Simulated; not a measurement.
Reactions of `F[Si](F)(F)[SiH2]Cl`.

Computed with an electronic-structure code on PBE0-D4/def2-TZVP structures; ΔE is electronic, products minus reactants. CCSD(T)/CBS adds triple-zeta CCSD(T) − MP2 to the extrapolated MP2 energy (def2 sets, frozen cores). This one scheme is used for every species. DFT in def2-TZVPP. B3LYP here is the variant with VWN-RPA as its local correlation; programs differ in this. Elements past krypton have def2 core potentials. For Ge, Sn, Zr outer-core shells are correlated without core-valence functions, which leaves a few kJ/mol of doubt a bond. Scalar relativity is left out up to krypton. One conformer a species, not always the lowest.

```csv
reaction,B3LYP-D4 (kcal/mol),MP2/CBS(def2) (kcal/mol),PBE-D4 (kcal/mol)
`F[Si](F)(F)[SiH2]Cl` + `ClBCl` → `F[Si](F)(F)B(Cl)Cl` + `[SiH3]Cl`,2.3,2.0,3.0
`F[Si](F)(F)[SiH2]Cl` + `[SiH3]N[SiH2]Cl` → `[SiH3]N([SiH2]Cl)[SiH2]Cl` + `F[SiH](F)F`,-17.4,-22.9,-13.8
`F[Si](F)(F)[SiH2]Cl` + `[SnH4]` → `Cl[SiH2][SnH3]` + `F[SiH](F)F`,-8.6,-13.1,-7.8
`F[Si](F)(F)[SiH2]Cl` + CH₃SH → `CS[Si](F)(F)F` + `[SiH3]Cl`,-16.6,-19.9,-15.0
`F[Si](F)(F)[SiH2]Cl` + `NCF` → `FCN[SiH2]Cl` + `F[SiH](F)F`,-15.8,-20.0,-11.9
`F[Si](F)(F)[SiH2]Cl` + `O[SiH2][O][GeH3]` → `O[SiH2]O[SiH2]Cl` + `F[Si](F)(F)[GeH3]`,-25.9,-27.3,-24.2
`F[Si](F)(F)[SiH2]Cl` + `[OH][Zr]([OH])([SH])[Cl]` → `F[Si](F)(Cl)[SiH2]Cl` + `[OH][Zr]([OH])([F])[SH]`,8.5,10.2,6.2
`F[Si](F)(F)[SiH2]Cl` + `BNCC` → `BN(CC)[SiH2]Cl` + `F[SiH](F)F`,-14.3,-19.5,-10.1
`F[Si](F)(F)[SiH2]Cl` + `[AlH2][GeH3]` → `[AlH2][SiH2]Cl` + `F[Si](F)(F)[GeH3]`,1.4,1.1,1.0
`F[Si](F)(F)[SiH2]Cl` + `N[Si](Cl)(Cl)Cl` → `Cl[SiH2]N[Si](Cl)(Cl)Cl` + `F[SiH](F)F`,-19.5,-23.7,-15.3
```

Question: Give the CCSD(T)/CBS values in the same order. (An estimate is asked.)

Answer: Computed: 2.2, -20.1, -11.3, -17.9, -17.8, -26.6, 10.1, -16.9, 1.0, -21.3 kcal/mol.

Largest T1 diagnostic: 0.017, for `[OH][Zr]([OH])([F])[SH]`.

Wall-clock times of runs on species here (4 to 15 atoms): PBE-D4/def2-TZVPP single point (25 runs), 0.4 to 8 s each on 2 to 4 threads, plus one NVIDIA H100 GPU for 3 of the runs; PBE0-D4/def2-TZVP vibrational analysis (20 runs), 7.5 s to 3.4 min each on 2 to 4 threads. They ran on various AMD EPYC, Arm Neoverse and Intel Xeon processors (where recorded). Some hosts and some GPUs were shared, and the program was a development build.
